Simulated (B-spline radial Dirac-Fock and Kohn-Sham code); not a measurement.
**EELS cross sections of the Lv M5 edge**

System: the Lv atom in the configuration [Rn] 5f14 6d10 7s2 7p4 (predicted ground configuration). Calculated with a radial B-spline solver, using the first Born approximation with generalised oscillator strengths from a Dirac-Hartree-Slater potential (longitudinal and transverse terms; continuum final states only, so no white lines or fine structure). The edge is taken at 6823.8 eV (orbital energy of the model).

Partial cross sections σ(β, Δ) in barn, integrated over a window Δ above the edge and up to the collection semi-angle β, for parallel illumination:

```tsv
E₀ (kV)	β (mrad)	Δ = 25 eV	Δ = 50 eV	Δ = 100 eV	Δ = 200 eV	Δ = 300 eV
60	5	0.0258	0.0588	0.122	0.240	0.348
60	20	0.396	0.901	1.87	3.68	5.34
60	100	5.05	11.6	24.4	48.2	70.5
80	5	0.0365	0.0829	0.172	0.337	0.489
80	10	0.144	0.327	0.677	1.33	1.93
80	50	2.47	5.64	11.8	23.2	33.8
100	100	5.54	12.7	26.8	53.0	77.8
120	10	0.228	0.519	1.07	2.10	3.05
120	100	5.56	12.7	26.9	53.3	78.3
200	10	0.411	0.934	1.92	3.77	5.48
200	20	1.31	2.99	6.17	12.1	17.7
300	10	0.681	1.55	3.18	6.24	9.08
300	20	?	?	?	?	?
300	50	3.93	8.99	18.9	37.3	54.8
```

Q: Give the row for 300 kV and 20 mrad.

A: 1.83 b for 25 eV, 4.16 b for 50 eV, 8.60 b for 100 eV, 16.9 b for 200 eV, 24.7 b for 300 eV.
